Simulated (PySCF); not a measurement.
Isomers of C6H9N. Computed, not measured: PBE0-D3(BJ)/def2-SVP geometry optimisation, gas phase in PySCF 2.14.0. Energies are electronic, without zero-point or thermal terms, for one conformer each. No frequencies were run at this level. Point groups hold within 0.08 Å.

Question: Order them by energy at this level, lowest first, and give relative energies in kcal/mol.
A. `[NH2:1][C@H:2]1[CH:3]=[CH:4][CH:5]=[CH:6][CH2:7]1` with H–N1–C2–C3 176° and -67°, N1–C2–C3–C4 160°, C3–C4–C5–C6 -14°, C5–C6–C7–C2 31°, N1–C2–C7–C6 -170°
B. `[CH2:1]=[C:2]1[CH2:3][C@@H:4]1/[CH:5]=[N:6]/[CH3:7]` with C3–C4–C5–N6 148°
C. `[CH2:1]=[C:2]=[C:3]([CH3:4])/[CH:5]=[N:6]/[CH3:7]` with C2–C3–C5–N6 180°
D. `C=C1C=CCN1C`

Answer: A (0.0), D (1.3), C (28.9), B (35.0).

As drawn, the lowest has an N–H bond, which the highest lacks; the highest has a three-membered ring and a C=N bond, which the lowest lacks. Neighbours under 2.5 kcal/mol apart (N[C@H]1C=CC=CC1 and C=C1C=CCN1C) can change places with a better method, another conformer or zero-point energy.

```csv
SMILES,E (Eh),E rel (kcal/mol),dipole (D),point group,"A, B, C (MHz)"
N[C@H]1C=CC=CC1,-288.22865,0.0,1.36,C1,"5007, 2461, 1733"
C=C1C=CCN1C,-288.22655,1.3,1.85,–,"3849, 3234, 1800"
C=C=C(C)/C=N/C,-288.18264,28.9,1.12,Cs,"5546, 1396, 1140"
C=C1C[C@@H]1/C=N/C,-288.17286,35.0,1.36,C1,"6825, 1314, 1187"
```

Q: As an exercise, what shares would exp(−E/RT) give at 2000 K from these electronic energies alone (no entropy, no degeneracies)?

A: RT = 3.974 kcal/mol: N[C@H]1C=CC=CC1 58.2 %, C=C1C=CCN1C 41.8 %, C=C=C(C)/C=N/C under 0.1 %, C=C1C[C@@H]1/C=N/C under 0.1 %.

Cost: 4 timed runs behind this (PBE0-D3(BJ)/def2-SVP geometry optimisation; inputs of 16 atoms) took 52 s to 2.1 min of wall time each, on one thread of Arm Neoverse N1 or Intel Xeon Platinum 8259CL (where recorded). Some hosts were shared, so the times are rough.
